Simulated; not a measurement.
Results of a calculation; reference values are marked as such.
Species: Br X. Configuration: [Ne] 3s1.75 3p6 3d8 4d0.25 (fractional occupations, a model configuration).

Code: a radial shooting solver on a logarithmic mesh with Libxc functionals. Model: Dirac Kohn-Sham, exchange-only PBE, spin-unpolarised, spherical densities, finite nucleus; open shells are shared between the two j in proportion to 2j + 1; Fermi nuclear charge, rms radius 4.1629 fm.

Energy parts (hartree):
part                   energy
total             -2573.38157
kinetic            2640.85371
electron-nucleus  -6031.70883
Hartree             902.06934
exchange            -84.59579

Orbitals (lengths in bohr, moments of r in powers of bohr):
| orbital | occ. | eigenvalue (hartree) | <r^4> | small-component weight |
|---|---|---|---|---|
| 1s1/2 | 2 | -496.7029 | 0.00001560 | 1.61e-02 |
| 2s1/2 | 2 | -70.98909 | 0.003084 | 3.19e-03 |
| 2p1/2 | 2 | -64.67671 | 0.002121 | 3.18e-03 |
| 2p3/2 | 4 | -62.92783 | 0.002293 | 3.11e-03 |
| 3s1/2 | 1.75 | -15.51197 | 0.1697 | 8.12e-04 |
| 3p1/2 | 2 | -13.30252 | 0.1845 | 7.66e-04 |
| 3p3/2 | 4 | -13.03119 | 0.1967 | 7.48e-04 |
| 3d3/2 | 3.2 | -9.20963 | 0.2305 | 6.48e-04 |
| 3d5/2 | 4.8 | -9.16297 | 0.2350 | 6.43e-04 |
| 4d3/2 | 0.1 | -3.88813 | 9.961 | 1.70e-04 |
| 4d5/2 | 0.15 | -3.87915 | 10.06 | 1.69e-04 |

The highest occupied level is 4d5/2 at -105.56 eV. The density falls to 0.001 e/bohr^3 at r = 2.25 bohr.

The run behind this needed 0.12 s of wall time on one thread (processor not recorded).
